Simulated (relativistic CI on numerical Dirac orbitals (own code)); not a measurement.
## Sg⁶⁴⁺: sensitivity of the levels to the model

Base calculation: Dirac-Coulomb-Breit CI, orbitals from a KLI potential per configuration, model QED (radiative potential, 1s self-energy scaled to tabulated hydrogen-like ionisation energies), unscaled Slater integrals.

Configuration list (outside the closed core [Ar] 3d10): 4s2 4p6 4d6, 4s2 4p6 4d5 4f, 4s2 4p5 4d7, 4s2 4p5 4d6 4f, 4s 4p6 4d7, 4s 4p6 4d6 4f, 4s2 4p6 4d5 5s, 4s2 4p6 4d4 4f 5s, 4s2 4p6 4d5 5d, 4s2 4p6 4d5 6s, 4s 4p6 4d6 5s, 4p6 4d8, 4p5 4d9, 4p5 4d8 4f, 4s2 4p6 4d4 5s2, 4s2 4p6 4d3 4f 5s2, 4s2 4p5 4d4 4f 5s2, 4s 4p6 4d4 4f 5s2. Double excitations out of closed p, d and f shells are left out; levels of such configurations are missing from the list, as are those of other unlisted configurations, and high levels can miss mixing partners.

The lowest level and the first level of each name with at least 55 % of one term (blank where a level has no safe partner in the second run):

| Level | Base (eV) | Shift (eV) |
| --- | --- | --- |
| 4s2 4p6 4d6 3F_4 | 0.000 | 0.000 |
| 4s2 4p6 4d6 3P_0 | 20.570 | -0.002 |
| 4s2 4p6 4d6 3G_5 | 118.010 | -0.227 |
| 4s2 4p6 4d6 3H_6 | 118.038 | -0.227 |
| 4s2 4p6 4d6 3P_1 | 134.583 | -0.227 |
| 4s2 4p6 4d6 3F_3 | 135.389 | -0.226 |
| 4s2 4p6 4d6 5D_2 | 228.584 | -0.455 |
| 4s2 4p6 4d6 5D_0 | 230.529 | -0.456 |
| 4s2 4p6 4d6 3H_5 | 235.381 | -0.455 |
| 4s2 4p6 4d6 1I_6 | 237.610 | -0.455 |
| 4s2 4p6 4d6 1S_0 | 280.103 | -0.453 |
| 4s2 4p5 4d7 3P°_0 | 417.394 | +1.068 |

At this charge energies of transitions that change n are usually good to better than 1 %, and those within a shell (Δn = 0) to a few per cent.

Task: One thing was changed in a second run, which moved the levels as shown. Which?
A. configuration mixing switched off
B. QED terms removed
C. Breit term removed
D. one mean potential for all configurations

Result: B. QED terms removed. QED shifts follow the density of s (and p1/2) electrons at the nucleus, so configurations move by their count of such electrons; where none moves, the smaller shifts of p3/2 electrons and of j = l + 1/2 against j = l − 1/2 set the pattern.

LS names give the leading component of a level, which can be under half, so a name can repeat, a term be missing and a line seem to break the LS rules.

Timing: of two timed runs behind this, the shorter needed 7.1 s of wall time and the longer 8.6 s, on one thread of AMD EPYC 7R13 (Zen 3). The hosts were shared with other jobs, which can slow a run.
